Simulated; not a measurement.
Problem. Species: U4+. Configuration: [Xe] 4f14 5d10 5f2 6s1.5 6p6 7p0.5 (fractional occupations, a model configuration). All-electron calculation, Dirac Kohn-Sham, SOGGA, spin-unpolarised, spherical densities, finite nucleus; open shells fill j = l - 1/2 first; Fermi nuclear charge, rms radius 5.8571 fm. Program: a radial shooting solver on a logarithmic mesh with Libxc functionals. Some entries of the table are withheld. Estimate them.

orbital  occ.  eigenvalue (eV)  <r^2> (bohr^2)
1s1/2       2        -115650.4       0.0002623
2s1/2       2        -21635.72        0.003862
2p1/2       2              (1)        0.002658
2p3/2       4              (2)        0.003822
3s1/2       2        -5493.049         0.02498
3p1/2       2        -5147.984         0.02242
3p3/2       4        -4266.883         0.02854
3d3/2       4        -3711.130         0.02142
3d5/2       6        -3532.240         0.02304
4s1/2       2        -1430.448          0.1159
4p1/2       2        -1273.994          0.1155
4p3/2       4        -1044.180          0.1431
4d3/2       4        -792.4875          0.1426
4d5/2       6        -750.1946          0.1513
4f5/2       6        -419.4005          0.1452
4f7/2       8        -408.3812          0.1496
5s1/2       2        -350.1698          0.4983
5p1/2       2        -289.2112             (3)
5p3/2       4        -234.6403             (4)
5d3/2       4              (5)          0.8473
5d5/2       6              (6)          0.9019
6s1/2     1.5         -86.5194           2.301
6p1/2       2         -68.0124           2.781
6p3/2       4         -57.8365           3.473
5f5/2       2         -42.9763           1.986
5f7/2       0         -41.9720           2.061
7p1/2     0.5         -25.9789           12.77
7p3/2       0         -23.6269           15.21

Solution. 
(1) 2p1/2 eigenvalue (eV): -20888.75
(2) 2p3/2 eigenvalue (eV): -17064.07
(3) 5p1/2 <r^2> (bohr^2): 0.5411
(4) 5p3/2 <r^2> (bohr^2): 0.6700
(5) 5d3/2 eigenvalue (eV): -144.7390
(6) 5d5/2 eigenvalue (eV): -136.5866

Timing: the run behind this took 0.27 s (wall time) on one thread (processor not recorded).
